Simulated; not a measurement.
Reaction (redistribution): `CO[SiH](C)[SeH]` + `C#C[SiH](F)F` → `C#C[SiH](C)OC` + `F[SiH](F)[SeH]`

Calculated with an electronic-structure code (gas phase, PBE0-D4/def2-TZVP geometries, no zero-point term in ΔE). CCSD(T)/CBS adds triple-zeta CCSD(T) − MP2 to the extrapolated MP2 energy (def2 sets, frozen cores). This one scheme is used for every species. DFT in def2-TZVPP. B3LYP here is the variant with VWN-RPA as its local correlation; programs differ in this. For Se outer-core shells are correlated without core-valence functions, which leaves a few kJ/mol of doubt a bond. Scalar relativity is left out up to krypton. Each species was taken in one conformer, which may not be the lowest.

```
             level  ΔE (kcal/mol)  difference from CCSD(T)/CBS
            PBE-D4            1.6                         -0.6
           PBE0-D4            1.8                         -0.4
           ωB97X-V            1.4                         -0.8
           ωB97M-V            1.6                         -0.6
            B2PLYP            1.8                         -0.4
            r2SCAN            1.6                         -0.6
             B3LYP            1.4                         -0.8
    MP2/def2-TZVPP            2.3                          0.1
SCS-MP2/def2-TZVPP            2.2                          0.0
   CCSD/def2-TZVPP            2.1                         -0.1
CCSD(T)/def2-TZVPP            2.1                         -0.1
     HF/def2-QZVPP            1.6                         -0.6
    MP2/def2-QZVPP            2.3                          0.1
      HF/CBS(def2)            1.6                         -0.6
     MP2/CBS(def2)            2.4                          0.2
    CCSD/CBS(def2)            2.1                         -0.1
       CCSD(T)/CBS            2.2                            0
```

Largest T1 diagnostic among the species: 0.013.

CCSD(T)/CBS has its own doubt, a few kJ/mol and more with outer-core shells, so smaller differences from it don't rank the levels.

Wall-clock times of runs on species here (6 to 14 atoms): PBE-D4/def2-TZVPP single point (4 runs), 1.8 to 2.8 s each on 2 to 3 threads, plus one NVIDIA H100 GPU for 2 of the runs; wB97M-V/def2-TZVPP single point (4 runs), 4.2 to 14 s each on 2 to 3 threads, plus one NVIDIA H100 GPU for 2 of the runs; CCSD(T)/def2-TZVPP single point (4 runs), 4.5 s to 1.7 min each on 2 to 3 threads, plus one NVIDIA H100 GPU for 2 of the runs; CCSD(T)/def2-QZVPP single point, 5.1 min on one NVIDIA H100 GPU, with 3 threads. The processor was AMD EPYC 7R13 (where recorded). Some hosts and some GPUs were shared, so the times are rough. The program was a development build.
